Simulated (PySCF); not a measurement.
The aim was a calculation of C$_{2}$H$_{9}$GaN (SMILES [CH3][Ga+]([CH3])<-[NH3]), charge +1, singlet, at a GFN2-xTB geometry (such geometries of metal compounds can be far from the true shape) with PySCF with TPSS/6-31G.

PySCF was given this input:
```python
from pyscf import gto, scf, dft

mol = gto.M(
    atom='''
Ga    0.010034    0.270972    0.073893
C     1.554526    0.922601   -1.082311
H     2.476178    0.423557   -0.771769
H     1.679289    2.002743   -0.975845
H     1.346407    0.684819   -2.128965
C    -1.514367    0.351749    1.421835
H    -2.428701   -0.024527    0.955228
H    -1.675138    1.380744    1.751911
H    -1.266748   -0.267147    2.288162
N    -0.063564   -1.912210   -0.513597
H    -0.731688   -2.084318   -1.267713
H    -0.345335   -2.516535    0.261079
H     0.838680   -2.260093   -0.844746
''',
    basis='6-31g',
    charge=1,
    spin=0,
    verbose=4,
)

mf = dft.RKS(mol)
mf.xc = 'tpss,'
mf.kernel()
```

The log (banner, timings and long lists left out):

```
PySCF version 2.14.0

[INPUT] verbose = 4
[INPUT] num. atoms = 13
[INPUT] num. electrons = 58
[INPUT] charge = 1
[INPUT] spin (= nelec alpha-beta = 2S) = 0
[INPUT] symmetry False subgroup None
[INPUT] Mole.unit = angstrom
[INPUT] Symbol           X                Y                Z      unit          X                Y                Z       unit  Magmom
[INPUT]  1 Ga     0.010034000000   0.270972000000   0.073893000000 AA    0.018961511934   0.512062867426   0.139637532522 Bohr   0.0
[INPUT]  2 C      1.554526000000   0.922601000000  -1.082311000000 AA    2.937628393516   1.743463212250  -2.045271371604 Bohr   0.0
[INPUT]  3 H      2.476178000000   0.423557000000  -0.771769000000 AA    4.679298255673   0.800406728142  -1.458432041429 Bohr   0.0
[INPUT]  4 H      1.679289000000   2.002743000000  -0.975845000000 AA    3.173396293995   3.784635767890  -1.844079790026 Bohr   0.0
[INPUT]  5 H      1.346407000000   0.684819000000  -2.128965000000 AA    2.544340482197   1.294120354899  -4.023160778785 Bohr   0.0
[INPUT]  6 C     -1.514367000000   0.351749000000   1.421835000000 AA   -2.861738882079   0.664709274590   2.686878744321 Bohr   0.0
[INPUT]  7 H     -2.428701000000  -0.024527000000   0.955228000000 AA   -4.589579728457  -0.046349312657   1.805119306516 Bohr   0.0
[INPUT]  8 H     -1.675138000000   1.380744000000   1.751911000000 AA   -3.165552040852   2.609228008136   3.310631984613 Bohr   0.0
[INPUT]  9 H     -1.266748000000  -0.267147000000   2.288162000000 AA   -2.393806788841  -0.504834664999   4.323999508637 Bohr   0.0
[INPUT] 10 N     -0.063564000000  -1.912210000000  -0.513597000000 AA   -0.120118551382  -3.613553192655  -0.970557668398 Bohr   0.0
[INPUT] 11 H     -0.731688000000  -2.084318000000  -1.267713000000 AA   -1.382689928631  -3.938790176501  -2.395630374551 Bohr   0.0
[INPUT] 12 H     -0.345335000000  -2.516535000000   0.261079000000 AA   -0.652588571227  -4.755561932882   0.493367806875 Bohr   0.0
[INPUT] 13 H      0.838680000000  -2.260093000000  -0.844746000000 AA    1.584875506150  -4.270956786047  -1.596338584822 Bohr   0.0

nuclear repulsion = 270.594066492302
number of shells = 44
number of NR pGTOs = 192
number of NR cGTOs = 72
basis = 6-31g
ecp = {}

******** <class 'pyscf.dft.rks.RKS'> ********
method = RKS
initial guess = minao
damping factor = 0
level_shift factor = 0
DIIS = <class 'pyscf.scf.diis.CDIIS'>
diis_start_cycle = 1
diis_space = 8
diis_damp = 0
SCF conv_tol = 1e-09
SCF conv_tol_grad = None
SCF max_cycles = 50
direct_scf = True
direct_scf_tol = 1e-13
XC library pyscf.dft.libxc version 7.1.2
    S. Lehtola, C. Steigemann, M. J. T. Oliveira, and M. A. L. Marques,  SoftwareX 7, 1–5 (2018)
XC functionals = tpss,
    J. Tao, J. P. Perdew, V. N. Staroverov, and G. E. Scuseria,  Phys. Rev. Lett. 91, 146401 (2003)
    J. P. Perdew, J. Tao, V. N. Staroverov, and G. E. Scuseria,  J. Chem. Phys. 120, 6898 (2004)
radial grids:
    Treutler-Ahlrichs [JCP 102, 346 (1995); DOI:10.1063/1.469408] (M4) radial grids

becke partition: Becke, JCP 88, 2547 (1988); DOI:10.1063/1.454033
pruning grids: <function nwchem_prune>
grids dens level: 3
symmetrized grids: False
atomic radii adjust function: <function treutler_atomic_radii_adjust>
small_rho_cutoff = 0
Set gradient conv threshold to 3.16228e-05
Initial guess from minao.
tot grids = 151320
init E= -2057.79618106371
  HOMO = -0.288727950940693  LUMO = -0.0500412625654332  gap/eV = 6.49500
cycle= 1 E= -2058.23298096045  delta_E= -0.437  |g|= 0.625  |ddm|= 3.03
  HOMO = -0.330737206927534  LUMO = -0.224218461276477  gap/eV = 2.89852
cycle= 2 E= -2058.09979483262  delta_E= 0.133  |g|= 0.96  |ddm|= 1.79
  HOMO = -0.38970447666748  LUMO = -0.209998442191168  gap/eV = 4.89005
cycle= 3 E= -2058.33589048825  delta_E= -0.236  |g|= 0.0303  |ddm|= 1.04
  HOMO = -0.38959752635049  LUMO = -0.20631476646972  gap/eV = 4.98738
cycle= 4 E= -2058.33594752315  delta_E= -5.7e-05  |g|= 0.0237  |ddm|= 0.0635
  HOMO = -0.387758141988881  LUMO = -0.206300430957455  gap/eV = 4.93772
cycle= 5 E= -2058.33606721143  delta_E= -0.00012  |g|= 0.00644  |ddm|= 0.0244
  HOMO = -0.388063876679772  LUMO = -0.206571326150587  gap/eV = 4.93866
cycle= 6 E= -2058.33607645071  delta_E= -9.24e-06  |g|= 0.00158  |ddm|= 0.0058
  HOMO = -0.388161851957477  LUMO = -0.206696922732351  gap/eV = 4.93791
cycle= 7 E= -2058.33607692201  delta_E= -4.71e-07  |g|= 0.000251  |ddm|= 0.00205
  HOMO = -0.388132551468975  LUMO = -0.206657520507611  gap/eV = 4.93819
cycle= 8 E= -2058.33607694521  delta_E= -2.32e-08  |g|= 2.25e-05  |ddm|= 0.000574
  HOMO = -0.38813843720461  LUMO = -0.206662074761775  gap/eV = 4.93822
cycle= 9 E= -2058.33607694535  delta_E= -1.38e-10  |g|= 9.94e-06  |ddm|= 4.55e-05
  HOMO = -0.388137896426332  LUMO = -0.206661029824699  gap/eV = 4.93824
Extra cycle  E= -2058.33607694525  delta_E= 1e-10  |g|= 1.98e-05  |ddm|= 3.6e-05
converged SCF energy = -2058.33607694525
```

Task: Why isn't this the intended calculation, and what should change?

Result: A comma was put behind the name, which keeps the exchange part alone. The run ends without an error, but with the wrong result: -2058.33608 Eh against -2060.68025 Eh for the correct input (2.34 Eh). Signs: functional in use tpss, in place of tpss. Mend: 'tpss'.
```diff
 mf = dft.RKS(mol)
-mf.xc = 'tpss,'
+mf.xc = 'tpss'
 mf.kernel()
```
